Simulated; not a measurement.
Species: Lr XII. Configuration: [Hg] 5f8 6p4 (not the ground configuration). Method: scalar-relativistic Kohn-Sham, PBEsol, spin-polarised, spherical densities, finite nucleus; open shells are filled with parallel spins first (spin-orbit coupling, left out, can overturn this in heavy ions); Fermi nuclear charge, rms radius 5.95 fm (estimated from 0.836 A^(1/3) + 0.57 fm); computed with a radial shooting solver on a logarithmic mesh with Libxc functionals.

Radial electron density D(r) = 4 pi r^2 rho(r):

r (bohr)  D(r) (e/bohr)  spin D(r)
0.000863          34.68  -0.000198
0.001151          47.96  -0.000241
0.001523          64.34  -0.000247
0.002031          84.65  -0.000141
0.002709          107.3   0.000262
0.003585          129.1    0.00132
0.004781          147.0    0.00389
0.006377          155.2    0.00950
0.008437          151.3     0.0203
0.01125           139.4     0.0398
0.01489           133.8     0.0677
0.01986           150.4     0.0975
0.02649           187.2      0.105
0.03505           209.8     0.0646
0.04674           190.9     0.0117
0.06234           166.3      0.106
0.08249           188.8      0.485
0.11              203.0       1.14
0.1456            153.2       2.10
0.1942            138.8       3.04
0.259             153.7       1.81
0.3426            98.20    -0.0109
0.457             58.02       3.09
0.6046            54.53       7.88
0.8064            35.68       9.01
1.076             18.15       6.98
1.423             7.040       3.14
1.898             1.186      0.540
2.532           0.05958     0.0263
3.35          0.0006820   0.000279

D(r) has 4 maxima, at r = 0.00669, 0.0356, 0.102, 0.243 bohr, and minima at 0.0143, 0.0633, 0.176 bohr, inside which lie 1.80, 10.70, 30.31 electrons.

The run behind this took 0.9 s on one thread (processor not recorded).
